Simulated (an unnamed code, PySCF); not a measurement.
Reaction (SMILES): C[C@H](Cl)CCCl -> C[CH]Cl + [CH2]CCl (the C-C bond at the site shown breaks; other sites are not compared here)
Structures are relaxed separately at B3LYP-D3(BJ)/def2-TZVP in the unnamed code, one conformer each, not searched for the lowest. Frequencies are from PySCF.

Property: bond dissociation energy (0 K, with B3LYP-D3(BJ) harmonic zero-point energies), in kJ/mol. Correlated levels leave the core frozen unless marked. Open shells are spin-unrestricted. Spin-orbit coupling is left out. Non-relativistic. CBS(X,Y): correlation extrapolated as X^-3; Hartree-Fock from the larger set. [CCSD(T)-MP2]/basis is that difference in the basis named.

```tsv
level	program	bond dissociation energy (kJ/mol)
HF/aug-cc-pV(D+d)Z	unnamed code	238.1
PBE-D3(BJ)/def2-TZVPD	unnamed code + dftd3	338.6
BLYP-D3(BJ)/def2-TZVPD	unnamed code + dftd3	319.1
r2SCAN-D4/def2-TZVPD	unnamed code + dftd4	317.6
```

Q: What does RI-MP2/CBS(cc-pV(T+d)Z,cc-pV(Q+d)Z)+[CCSD(T)-MP2]/cc-pV(T+d)Z (unnamed code) give?

A: 368.6 kJ/mol, so r2SCAN-D4/def2-TZVPD differs from it by -51.0 kJ/mol.
